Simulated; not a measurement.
Reaction (ligand exchange at the In–C bond): `[CH3][InH]/[CH]=C\F` + `O[SiH3]` → `[CH3][InH][O][SiH3]` + `C=CF`

Computed with an electronic-structure code on PBE0-D4/def2-TZVP structures; ΔE is electronic, products minus reactants. CCSD(T)/CBS is the MP2 limit (def2-TZVPP, def2-QZVPP) plus CCSD(T) − MP2 in def2-TZVPP, frozen cores. DFT in def2-TZVPP. def2 core potentials past Kr. For In outer-core shells are correlated without core-valence functions, which leaves a few kJ/mol of doubt a bond. One conformer a species, not always the lowest.

`[CH3][InH]/[CH]=C\F`:

Z-matrix (Å, degrees):
```
C
In 1 2.145
H 1 1.092 2 109.9
H 1 1.089 2 110.6 3 -120.8
H 1 1.092 2 110.0 3 118.3
C 2 2.143 1 121.4 3 119.5
H 2 1.731 1 123.3 3 -60.5
C 6 1.320 2 124.3 1 0.0
H 6 1.086 2 121.3 1 -180.0
F 8 1.346 6 122.7 2 -0.0
H 8 1.087 6 127.3 2 -180.0
```

`O[SiH3]`:

Z-matrix (Å, degrees):
```
Si
O 1 1.648
H 1 1.489 2 111.7
H 1 1.489 2 111.7 3 120.9
H 1 1.481 2 105.9 3 -119.6
H 2 0.957 1 117.9 3 -60.5
```

`[CH3][InH][O][SiH3]`:

Cartesian coordinates in Å:
```
C 0.548 -1.446 -1.311
In -1.317 -0.640 -0.663
O -1.031 0.826 0.676
Si 0.220 1.526 1.427
H 1.152 -1.681 -0.434
H 1.074 -0.689 -1.894
H 0.419 -2.340 -1.919
H -2.990 -0.839 -0.927
H -0.189 2.033 2.767
H 0.759 2.678 0.645
H 1.356 0.572 1.633
```

`C=CF`:

Z-matrix (Å, degrees):
```
C
C 1 1.316
H 1 1.081 2 119.2
H 1 1.082 2 121.6 3 -180.0
F 2 1.336 1 122.3 3 180.0
H 2 1.084 1 125.7 3 0.0
```

| level | ΔE (kJ/mol) |
| --- | --- |
| r2SCANh | -68.1 |
| MP2/def2-QZVPP | -65.8 |

Problem. What does CCSD(T)/CBS give? (Estimate.)

Solution. Computed: -69.5 kJ/mol. The listed levels differ from it by 1.4, 3.7 kJ/mol.

Largest T1 diagnostic among the species: 0.014.

In def2-TZVPP, CCSD(T) changes the Hartree–Fock value by +9.9 kJ/mol (the triples alone add +0.9 kJ/mol) and MP2 changes it by +12.2 kJ/mol. At CCSD(T), def2-SVP lies −3.2 kJ/mol from the extrapolated value and def2-TZVPP +4.9 kJ/mol. Leaving LDA and LC-ωPBE aside and taking each functional with its dispersion term where it has one, the values, not all of them listed here, spread over 13.3 kJ/mol, from B97M-V to HSE06-D4. LDA lies +5.1 kJ/mol from PBE without D4.

CCSD(T)/CBS has its own doubt, a few kJ/mol and more with outer-core shells, so smaller differences from it don't rank the levels.

Wall-clock times of runs on species here (6 to 11 atoms): HSE06-D4/def2-TZVPP single point, 1.1 s on 2 threads; MP2/def2-QZVPP single point (4 runs), 3.9 to 27 s each on 2 to 4 threads, plus one NVIDIA H100 GPU for one of the runs; CCSD(T)/def2-TZVPP single point (4 runs), 3.2 s to 5.1 min each on 2 to 4 threads, plus one NVIDIA H100 GPU for one of the runs; PBE0-D4/def2-TZVP vibrational analysis (4 runs), 22 s to 3.4 min each on 2 to 4 threads, plus one NVIDIA H100 GPU for one of the runs. They ran on AMD EPYC 7R13 or Arm Neoverse V1 (where recorded). Some hosts and some GPUs were shared, so the times are rough. The program was a development build.
